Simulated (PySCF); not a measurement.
Compound: C7H10SSi.
Z-matrix (Å and degrees, PBE0-D3(BJ)/def2-SVP geometry), rows numbered from 1:
```
Si
S   1  2.1378
C   2  1.8308  1   97.92
C   3  1.5512  2  114.12  1   156.09
C   4  1.5332  3   99.12  2    67.06
C   5  1.3355  4  107.08  3    35.68
C   6  1.5310  5  107.27  4    -0.17
C   7  1.5311  3   97.12  2  -174.53
C   8  1.3382  7  107.05  3    36.88
H   1  1.4962  2  111.80  3   -61.16
H   1  1.4913  2  106.22  3   178.93
H   1  1.4964  2  111.65  3    59.60
H   3  1.1006  2  109.50  1    30.24
H   4  1.0968  3  116.94  2   -58.97
H   5  1.0899  4  124.72  3  -146.92
H   6  1.0898  5  128.07  4   177.57
H   7  1.0970  3  117.07  2    60.71
H   8  1.0906  7  124.90  3  -144.53
H   9  1.0904  4  124.68  3   144.60
```

Jobs on this species (19 atoms, 82 electrons) with PySCF (density fitting). Hardware of each: Intel Xeon Platinum 8175M at 2.50 GHz, one thread, no GPU, on a shared host. Other jobs ran on the host; a repeat could differ by tens of per cent or more. Peak memory is the resident size of the whole Python process, interpreter and libraries included.

```csv
level and settings,work,basis functions,SCF cycles,wall time,peak memory
"PBE0-D3(BJ)/def2-SVP, grid level 1",geometry optimisation from a GFN2-xTB start shaken at random,184,?,?,?
"PBE0/pcSseg-1, IEF-PCM acetonitrile","shieldings, ring-centre shieldings, charges and field gradients",217,12,61 s,1.1 GiB
"PBE0/pcSseg-1, IEF-PCM chloroform","shieldings, ring-centre shieldings",217,13,62 s,1.1 GiB
```

**Question.** Fill in the missing figures.

**Answer.** 
- PBE0-D3(BJ)/def2-SVP, grid level 1; geometry optimisation from a GFN2-xTB start shaken at random: 6.5 min, 0.87 GiB, 102 SCF cycles

**Question.** What do all jobs in the table cost together?

**Answer.** About 8.6 min; the longest takes about 76 % of that, and about 6.4 times as long as the shortest.
